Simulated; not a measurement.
Consider the ligand exchange at the Si–N bond: `N[SiH2]C(F)[SiH3]` + HCl → `FC([SiH3])[SiH2]Cl` + NH₃.

Gas-phase electronic energies from the program, PBE0-D4/def2-TZVP geometries. CBS: MP2 limit from def2 TZ/QZ plus the TZ coupled-cluster correction, frozen cores. This one scheme is used for every species. Functionals use def2-TZVPP. Each species was taken in one conformer, which may not be the lowest.

| level | ΔE (kJ/mol) | difference from CCSD(T)/CBS |
| --- | --- | --- |
| PBE0-D4 | -47.8 | -2.0 |
| ωB97X-V | -45.1 | 0.7 |
| ωB97M-V | -45.1 | 0.7 |
| B2PLYP | -45.2 | 0.6 |
| PBE0 | -48.6 | -2.8 |
| SCS-MP2/def2-TZVPP | -44.4 | 1.4 |
| CCSD(T)/def2-TZVPP | -42.8 | 3.0 |
| HF/def2-QZVPP | -45.5 | 0.3 |
| MP2/def2-QZVPP | -47.5 | -1.7 |
| SCS-MP2/def2-QZVPP | -46.0 | -0.2 |
| CCSD(T)/CBS | -45.8 | 0 |

Largest T1 diagnostic among the species: 0.012.

CCSD(T)/CBS has its own doubt, a few kJ/mol and more with outer-core shells, so smaller differences from it don't rank the levels.

Wall-clock times of runs on species here: CCSD(T)/def2-TZVPP single point (4 runs), 0.25 s to 4.6 min each. They ran on 2 to 4 threads of AMD EPYC 7R13 or Arm Neoverse V1 (where recorded). Some shared hosts; development build.
